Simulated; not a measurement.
## Nudged elastic band run: BF3H

input.yaml

```yaml
crystal:
  periodic: [false, false, false]
  atoms:
    - { symbol: B, position_ang: [0.0, 0.0, -0.23489] }
    - { symbol: F, position_ang: [0.0, 0.0, 1.070465] }
    - { symbol: F, position_ang: [1.130469, 0.0, -0.887002] }
    - { symbol: F, position_ang: [-1.130469, 0.0, -0.887002] }
    - { symbol: H, position_ang: [0.0, 0.0, 3.97843] }
magnetization:
  spin_polarized: true
  initial_magnetization: 1
basis:
  gaussian: { orbitals: "6-31G*" }
hamiltonian:
  xc: { name: BHLYP }
neb:
  order_check: false
  images: 5
  f_tol: 0.05
  max_iterations: 60
  final_atoms:
    - { symbol: B, position_ang: [-0.01540849, 0.40008216, -0.35035206] }
    - { symbol: F, position_ang: [0.44426109, 0.2827437, 2.03097382] }
    - { symbol: F, position_ang: [1.02764779, -0.25772459, -0.76995697] }
    - { symbol: F, position_ang: [-1.09433768, -0.25772459, 0.02838396] }
    - { symbol: H, position_ang: [-0.36216271, -0.16737667, 2.10095224] }
  initial_path:
    images:
      - { positions_ang: [[0.0, 0.0, -0.23489], [0.0, 0.0, 1.070465], [1.130469, 0.0, -0.887002], [-1.130469, 0.0, -0.887002], [0.0, 0.0, 3.97843]] }
      - { positions_ang: [[0.0, 0.0, -0.15659327], [0.0, 0.0, 1.23697673], [1.13467933, 0.0, -0.8113346], [-1.13467933, 0.0, -0.8113346], [0.0, 0.0, 3.58228673]] }
      - { positions_ang: [[0.0, 0.0, -0.07829653], [0.0, 0.0, 1.40348847], [1.13888967, 0.0, -0.7356672], [-1.13888967, 0.0, -0.7356672], [0.0, 0.0, 3.18614347]] }
      - { positions_ang: [[0.0, 0.0, 2.0e-07], [0.0, 0.0, 1.5700002], [1.1431, 0.0, -0.6599998], [-1.1431, 0.0, -0.6599998], [0.0, 0.0, 2.7900002]] }
      - { positions_ang: [[-0.00513616, 0.13336072, -0.11678389], [0.14808703, 0.0942479, 1.72365807], [1.10461593, -0.0859082, -0.69665219], [-1.12684589, -0.0859082, -0.43053855], [-0.1207209, -0.05579222, 2.56031755]] }
      - { positions_ang: [[-0.01027233, 0.26672144, -0.23356797], [0.29617406, 0.1884958, 1.87731595], [1.06613186, -0.17181639, -0.73330458], [-1.11059178, -0.17181639, -0.20107729], [-0.24144181, -0.11158445, 2.33063489]] }
      - { positions_ang: [[-0.01540849, 0.40008216, -0.35035206], [0.44426109, 0.2827437, 2.03097382], [1.02764779, -0.25772459, -0.76995697], [-1.09433768, -0.25772459, 0.02838396], [-0.36216271, -0.16737667, 2.10095224]] }
```

Launched with:

```bash
$ dft run input.yaml --threads 1 --pin off --max-ram 2048MiB --backend cpu --events-out ev --progress --plain --runs-dir out
```

Output, in part (warnings, iteration lines, the closing report on the highest movable image, with atoms numbered from 0):

```
NEB end point (image 0): max|allowed force component| = 4.935e-3 eV/Å (the criterion of neb.relax_end_points is 1.000e-2)
NEB end point (image 6): max|allowed force component| = 3.821e-3 eV/Å (the criterion of neb.relax_end_points is 1.000e-2)
NEB iter   1: max|band force component| = 1.255e1 eV/Å  barrier→ = 3.8277 eV  barrier← = 2.0806 eV  Δτ_max = 0.1929 Å  (202 SCF iters)
NEB iter   2: max|band force component| = 2.738e0 eV/Å  barrier→ = 2.2751 eV  barrier← = 0.5280 eV  Δτ_max = 0.2000 Å  (166 SCF iters)
NEB iter   3: max|band force component| = 5.680e0 eV/Å  barrier→ = 2.5053 eV  barrier← = 0.7582 eV  Δτ_max = 0.0988 Å  (167 SCF iters)
NEB iter   4: max|band force component| = 1.372e0 eV/Å  barrier→ = 2.1314 eV  barrier← = 0.3843 eV  Δτ_max = 0.0924 Å  (152 SCF iters)
NEB iter   5: max|band force component| = 5.505e-1 eV/Å  barrier→ = 1.9439 eV  barrier← = 0.1967 eV  Δτ_max = 0.1510 Å  (155 SCF iters)
NEB iter   6: max|band force component| = 4.496e-1 eV/Å  barrier→ = 1.9342 eV  barrier← = 0.1871 eV  CI = image 4  Δτ_max = 0.2000 Å  (151 SCF iters)
NEB iter   7: max|band force component| = 1.526e0 eV/Å  barrier→ = 2.0190 eV  barrier← = 0.2719 eV  CI = image 4  Δτ_max = 0.1016 Å  (151 SCF iters)
NEB iter   8: max|band force component| = 1.353e0 eV/Å  barrier→ = 2.0452 eV  barrier← = 0.2981 eV  CI = image 4  Δτ_max = 0.1897 Å  (151 SCF iters)
NEB iter   9: max|band force component| = 2.175e0 eV/Å  barrier→ = 2.1918 eV  barrier← = 0.4447 eV  CI = image 4  Δτ_max = 0.1347 Å  (146 SCF iters)
NEB iter  10: max|band force component| = 2.328e0 eV/Å  barrier→ = 2.4214 eV  barrier← = 0.6742 eV  CI = image 4  Δτ_max = 0.1982 Å  (150 SCF iters)
NEB iter  11: max|band force component| = 1.743e0 eV/Å  barrier→ = 2.7690 eV  barrier← = 1.0219 eV  CI = image 4  Δτ_max = 0.1952 Å  (156 SCF iters)
NEB iter  12: max|band force component| = 1.505e0 eV/Å  barrier→ = 2.8034 eV  barrier← = 1.0562 eV  CI = image 4  Δτ_max = 0.2000 Å  (152 SCF iters)
NEB iter  13: max|band force component| = 2.827e0 eV/Å  barrier→ = 2.6863 eV  barrier← = 0.9392 eV  CI = image 4  Δτ_max = 0.1022 Å  (159 SCF iters)
NEB iter  14: max|band force component| = 2.241e0 eV/Å  barrier→ = 2.7000 eV  barrier← = 0.9529 eV  CI = image 4  Δτ_max = 0.0500 Å  (156 SCF iters)
NEB iter  15: max|band force component| = 5.788e-1 eV/Å  barrier→ = 2.6986 eV  barrier← = 0.9515 eV  CI = image 4  Δτ_max = 0.1021 Å  (187 SCF iters)
NEB iter  16: max|band force component| = 1.961e0 eV/Å  barrier→ = 2.6958 eV  barrier← = 0.9486 eV  CI = image 4  Δτ_max = 0.0487 Å  (137 SCF iters)
NEB iter  17: max|band force component| = 8.474e-1 eV/Å  barrier→ = 2.6940 eV  barrier← = 0.9468 eV  CI = image 4  Δτ_max = 0.0543 Å  (144 SCF iters)
NEB iter  18: max|band force component| = 2.207e-1 eV/Å  barrier→ = 2.6938 eV  barrier← = 0.9467 eV  CI = image 4  Δτ_max = 0.0988 Å  (145 SCF iters)
NEB iter  19: max|band force component| = 1.050e0 eV/Å  barrier→ = 2.6938 eV  barrier← = 0.9466 eV  CI = image 4  Δτ_max = 0.0489 Å  (134 SCF iters)
NEB iter  20: max|band force component| = 1.015e-1 eV/Å  barrier→ = 2.6937 eV  barrier← = 0.9466 eV  CI = image 4  Δτ_max = 0.1004 Å  (134 SCF iters)
NEB iter  21: max|band force component| = 7.543e-1 eV/Å  barrier→ = 2.6937 eV  barrier← = 0.9466 eV  CI = image 4  Δτ_max = 0.0490 Å  (126 SCF iters)
NEB iter  22: max|band force component| = 5.428e-2 eV/Å  barrier→ = 2.6937 eV  barrier← = 0.9466 eV  CI = image 4  Δτ_max = 0.0465 Å  (132 SCF iters)
NEB iter  23: max|band force component| = 1.109e-1 eV/Å  barrier→ = 2.6937 eV  barrier← = 0.9466 eV  CI = image 4  Δτ_max = 0.0108 Å  (134 SCF iters)
NEB iter  24: max|band force component| = 1.909e-2 eV/Å  barrier→ = 2.6937 eV  barrier← = 0.9466 eV  CI = image 4  Δτ_max = 0.0000 Å  (257 SCF iters)
Total energy: -8839.34545109 eV, -324.8399538039 hartree
Atom 0 at    -0.002134     0.303470     0.023083 Å, force    -0.000044    -0.000879     0.000084 eV/Å
Atom 1 at     0.045582     0.466509     1.522041 Å, force    -0.000166     0.001364    -0.000449 eV/Å
Atom 2 at     1.102705    -0.263239    -0.423030 Å, force    -0.000054     0.000162     0.000100 eV/Å
Atom 3 at    -1.175340    -0.161993    -0.361344 Å, force     0.000021     0.000321    -0.000179 eV/Å
Atom 4 at     0.029187    -0.344748     2.279251 Å, force     0.000243    -0.000967     0.000445 eV/Å
Dipole moment:     0.009872    -0.027516     0.416233 e Å
```

The forces met the threshold. Neighbouring images differ by up to 2.7 eV, so the band resolves the path poorly. A vibrational analysis at the climbing image gives one clearly imaginary mode, 2128i cm⁻¹: a first-order saddle point.

Final band (atoms are numbered from 1 in the order of the input):

```csv
image,path coordinate (Å),energy (kJ/mol),B1–F2 (Å),F2–H5 (Å)
0,0.00,0.0,1.31,2.91
1,0.89,-0.2,1.31,2.92
2,1.78,-0.3,1.31,3.12
3,2.66,3.2,1.31,2.34
4,3.55,259.9,1.51,1.11
5,4.17,171.5,2.29,0.93
6,4.78,168.6,2.43,0.93
```

Time of the run: 4.3 min on 1 thread of Arm Neoverse V2 (shared host), peak memory 0.14 GiB.
